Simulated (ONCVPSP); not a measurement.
## Configuration tests for radium (ONCV)

```
Element                 : radium
Generator               : ONCVPSP 4.0.1
Type                    : optimised norm-conserving Vanderbilt (ONCV)
Functional              : revPBE
Relativity              : scalar-relativistic
Frozen core             : [Xe] 4f14 5d10
Valence charge          : 10
Reference configuration : 6s2 6p6 (charge +2)
Partial waves           : 6s: rc 2.85 bohr, ncon 4, nbas 8, qcut 5.3 1/bohr, 2 projectors, debl 3.3 Ha; 6p: rc 3.05 bohr, ncon 4, nbas 9, qcut 5.6 1/bohr, 2 projectors, debl 3.7 Ha; d scattering state at 0.03 Ha: rc 2.85 bohr, ncon 3, nbas 8, qcut 3 1/bohr, local
Local potential         : the d channel
Core correction         : Teter function, fcfact 1.75, rcfact 1.3
```

In the s channel the program set the typed energies aside and used -1.734, 0.050 Ha. In the p channel the program set the typed energies aside and used -1.052, 0.050 Ha. In the d channel the program set the typed energies aside and used 0.050 Ha.

Energies are relative to the spin-unpolarised reference configuration 6s2 6p6; without spin polarisation the order of configurations can differ from experiment.

```tsv
valence configuration	charge	ΔE all-electron (eV)	error AE − PS (meV)
6s2 6p6 7s1	+1	-10.042	+15
6s2 6p6 7p1	+1	-7.048	+2.8
```

(1) What are ΔE and the potential's error for 6s2 6p6 7s2?

(2) What are ΔE and the potential's error for 6s2 6p6 7s1.5?

Results:

(1) ΔE = -15.410 eV all-electron; the error (AE − PS) is +25 meV.

(2) ΔE = -13.271 eV all-electron; the error (AE − PS) is +21 meV.

The ONCVPSP run behind this took 3.6 s (wall time) on one thread (processor not recorded).
